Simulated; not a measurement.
Species: Ag42+. Configuration: [He] 2s2 2p1.

Calculated with a radial shooting solver on a logarithmic mesh with Libxc functionals: Dirac Kohn-Sham, PBEsol, spin-unpolarised, spherical densities, point nucleus; open shells fill j = l - 1/2 first.

Energy parts (eV):
part                       energy
total                  -82259.777
kinetic                 87811.105
electron-nucleus      -173172.191
Hartree                  4297.836
exchange-correlation    -1196.527

Orbitals (lengths in bohr, moments of r in powers of bohr; r(max) is where P^2 peaks):
orbital  occ.  eigenvalue (eV)      <r^4>  <1/r>     <r^2>   r(max)  small-component weight
1s1/2       2        -28999.86  4.352e-06  49.56  0.001297  0.02013                2.98e-02
2s1/2       2        -6816.506  0.0006046  12.12   0.01902   0.1102                6.99e-03
2p1/2       1        -6681.390  0.0003679  12.05   0.01380  0.08425                6.93e-03
2p3/2       0        -6477.605  0.0004184  11.33   0.01486  0.08815                6.70e-03
3s1/2       0        -2910.934    0.01426  5.181   0.09929   0.2842                2.95e-03
3p1/2       0        -2867.067    0.01172  5.151   0.08826   0.2638                2.92e-03
3p3/2       0        -2809.008    0.01273  4.947   0.09219   0.2703                2.86e-03

The highest occupied level is 2p1/2 at -6681.4 eV. The density falls to 0.001 e/bohr^3 at r = 0.45 bohr. Summed over all electrons, <r^2> = 0.05444 bohr^2, which gives a Langevin (diamagnetic) susceptibility term of -0.0431 x 10^-6 cm^3/mol.

Timing: the calculation behind this took 0.04 s (wall time) on one thread (processor not recorded).
